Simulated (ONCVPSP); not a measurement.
**Logarithmic derivatives: Po, ONCV**

ONCVPSP 4.0.1 input, shortened (lines: element, Z, core and valence counts, functional; n l f; lmax; l rc ep ncon nbas qcut; lloc lpopt rc5 dvloc0; l nproj debl; icmod fcfact rcfact), PBE, scalar-relativistic:

```
  Po 84.00   12    3        4      upf
    1    0    2.00
    2    0    2.00
    2    1    6.00
    3    0    2.00
    3    1    6.00
    3    2   10.00
    4    0    2.00
    4    1    6.00
    4    2   10.00
    4    3   14.00
    5    0    2.00
    5    1    6.00
    5    2   10.00
    6    0    2.00
    6    1    3.00
    2
    0    1.85    0.00    4    8    3.40
    1    2.00    0.00    4    7    3.50
    2    1.80    0.00    4    9    8.80
    4    5    1.30    3.00
    0    1    2.80
    1    1    0.40
    2    2    1.60
    3    2.00    1.50
```

The phase is arctan(r·R′/R) of the radial function R(r), unwrapped; energies in Ha, scanned from -3 to 5 Ha. A pole is an energy at which the radial function vanishes at the test radius. The pseudo phase is shifted by a multiple of π to meet the all-electron one at the reference energy, and phase errors are pseudo minus all-electron; the curves can meet again beyond the range given. Levels narrower than the energy grid can be missing from the lists of poles.

Task: For each channel, where are the poles, and over which energies does the pseudopotential scatter like the atom?

Result:

```
channel  radius (bohr)  reference energy (Ha)  poles, all-electron  poles, pseudo  unbroken range about the reference energy with phases within 0.05 rad  phase error 1 Ha above the reference energy (rad)
      s           1.88                  -0.92                 1.53           1.18                                                              below 1.5                                             -0.009
      p           2.03                  -0.48                 2.20    -1.16, 2.08                                                            -0.9 to 3.1                                             +0.004
      d           1.83                  -1.53                -1.10          -1.10                                                        the whole range                                             +0.000
```

Note: ghosts flagged at negative energy: s at -142.3 eV, p at -32.1 eV; no localised positive-energy state flagged. A true bound ghost makes a file unfit for plane-wave use.

Phases in the d channel:

```json
{"E (Ha)": "-2.98", "all-electron": "1.131", "pseudo": "1.131"}
{"E (Ha)": "-2.76", "all-electron": "1.062", "pseudo": "1.062"}
{"E (Ha)": "-2.54", "all-electron": "0.953", "pseudo": "0.953"}
{"E (Ha)": "-2.32", "all-electron": "0.749", "pseudo": "0.749"}
{"E (Ha)": "-2.10", "all-electron": "0.296", "pseudo": "0.296"}
{"E (Ha)": "-1.88", "all-electron": "-0.531", "pseudo": "-0.531"}
{"E (Ha)": "-1.66", "all-electron": "-1.118", "pseudo": "-1.118"}
{"E (Ha)": "-1.44", "all-electron": "-1.381", "pseudo": "-1.381"}
{"E (Ha)": "-1.22", "all-electron": "-1.519", "pseudo": "-1.519"}
{"E (Ha)": "-1.00", "all-electron": "-1.607", "pseudo": "-1.606"}
{"E (Ha)": "-0.78", "all-electron": "-1.671", "pseudo": "-1.671"}
{"E (Ha)": "-0.56", "all-electron": "-1.725", "pseudo": "-1.725"}
{"E (Ha)": "-0.34", "all-electron": "-1.774", "pseudo": "-1.774"}
{"E (Ha)": "-0.12", "all-electron": "-1.824", "pseudo": "-1.824"}
{"E (Ha)": "0.10", "all-electron": "-1.878", "pseudo": "-1.878"}
{"E (Ha)": "0.32", "all-electron": "-1.939", "pseudo": "-1.939"}
{"E (Ha)": "0.54", "all-electron": "-2.015", "pseudo": "-2.015"}
{"E (Ha)": "0.76", "all-electron": "-2.113", "pseudo": "-2.113"}
{"E (Ha)": "0.98", "all-electron": "-2.248", "pseudo": "-2.248"}
{"E (Ha)": "1.20", "all-electron": "-2.443", "pseudo": "-2.442"}
{"E (Ha)": "1.42", "all-electron": "-2.727", "pseudo": "-2.726"}
{"E (Ha)": "1.64", "all-electron": "-3.106", "pseudo": "-3.105"}
{"E (Ha)": "1.86", "all-electron": "-3.504", "pseudo": "-3.502"}
{"E (Ha)": "2.08", "all-electron": "-3.822", "pseudo": "-3.821"}
{"E (Ha)": "2.30", "all-electron": "-4.043", "pseudo": "-4.042"}
{"E (Ha)": "2.52", "all-electron": "-4.192", "pseudo": "-4.191"}
{"E (Ha)": "2.74", "all-electron": "-4.297", "pseudo": "-4.296"}
{"E (Ha)": "2.96", "all-electron": "-4.373", "pseudo": "-4.372"}
{"E (Ha)": "3.18", "all-electron": "-4.431", "pseudo": "-4.429"}
{"E (Ha)": "3.40", "all-electron": "-4.476", "pseudo": "-4.475"}
{"E (Ha)": "3.62", "all-electron": "-4.513", "pseudo": "-4.511"}
{"E (Ha)": "3.84", "all-electron": "-4.543", "pseudo": "-4.542"}
{"E (Ha)": "4.06", "all-electron": "-4.569", "pseudo": "-4.567"}
{"E (Ha)": "4.28", "all-electron": "-4.591", "pseudo": "-4.590"}
{"E (Ha)": "4.50", "all-electron": "-4.611", "pseudo": "-4.609"}
{"E (Ha)": "4.72", "all-electron": "-4.628", "pseudo": "-4.626"}
{"E (Ha)": "4.94", "all-electron": "-4.644", "pseudo": "-4.642"}
```

The phases are scanned on a grid, which can step over a narrow ghost, so a range of agreement may be shorter than given.

Run time: the ONCVPSP run behind this took 4.4 s (wall time) on one thread (processor not recorded).
